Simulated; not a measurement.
Reactions of CH6F2O2Si2 (`CO[SiH](F)O[SiH2]F`).

Computed with an electronic-structure code on PBE0-D4/def2-TZVP structures; ΔE is electronic, products minus reactants. CCSD(T)/CBS adds triple-zeta CCSD(T) − MP2 to the extrapolated MP2 energy (def2 sets, frozen cores). This one scheme is used for every species. For Ga, Ge, Se outer-core shells are correlated without core-valence functions, which leaves a few kJ/mol of doubt a bond. Scalar relativity is left out up to krypton. One conformer a species, not always the lowest.

```csv
reaction,CCSD/CBS(def2) (eV)
`CO[SiH](F)O[SiH2]F` + `CN[SiH](C)F` → `C[SiH](F)N[SiH2]F` + `CO[SiH](F)OC`,0.70
`CO[SiH](F)O[SiH2]F` + `CC(=O)O[SiH2]F` → `F[SiH2]O[SiH](F)F` + `CO[SiH2]OC(C)=O`,-0.01
`CO[SiH](F)O[SiH2]F` + `N[SiH3]` → `CO[SiH](N)F` + `F[SiH2]O[SiH3]`,0.02
`CO[SiH](F)O[SiH2]F` + `NB[SeH]` → `CO[SiH](F)[SeH]` + `NBO[SiH2]F`,0.18
`CO[SiH](F)O[SiH2]F` + `C[SiH2]O[SiH3]` → `CO[SiH](F)O[SiH3]` + `FC[SiH2]O[SiH3]`,2.85
`CO[SiH](F)O[SiH2]F` + `Cl[SiH2][O][GeH3]` → `CO[SiH](F)O[SiH2]Cl` + `F[SiH2][O][GeH3]`,0.02
`CO[SiH](F)O[SiH2]F` + `F[SiH2]CC[SiH3]` → `CO[SiH](F)CC[SiH2]F` + `F[SiH2]O[SiH3]`,0.22
`CO[SiH](F)O[SiH2]F` + `C[Se]C` → `CO[SiH](F)[Se]C` + `CO[SiH2]F`,1.38
`CO[SiH](F)O[SiH2]F` + `[SiH3][N]([SiH3])[GaH2]` → `F[SiH2][N]([SiH3])[GaH2]` + `CO[SiH](F)O[SiH3]`,-0.01
`CO[SiH](F)O[SiH2]F` + `BC=O` → `B[SiH](F)OC` + `O=CO[SiH2]F`,1.49
```

**Question.** Give the CCSD(T)/CBS values in the same order. (Best estimate.)

**Answer.** The program gave: 0.68, -0.01, 0.03, 0.17, 2.84, 0.02, 0.22, 1.35, -0.01, 1.50 eV.

Largest T1 diagnostic: 0.021, for `BC=O`.

Wall-clock times of runs on species here (6 to 18 atoms): PBE0-D4/def2-TZVP relaxation (29 runs), 4 s to 5.7 min each on 2 to 4 threads, plus one NVIDIA H100 GPU for 9 of the runs; PBE0-D4/def2-TZVP vibrational analysis (19 runs), 15 s to 7.6 min each on 2 to 4 threads, plus one NVIDIA H100 GPU for one of the runs. They ran on various AMD EPYC, Arm Neoverse and Intel Xeon processors (where recorded). Some hosts and some GPUs were shared with other jobs. The program was a development build.
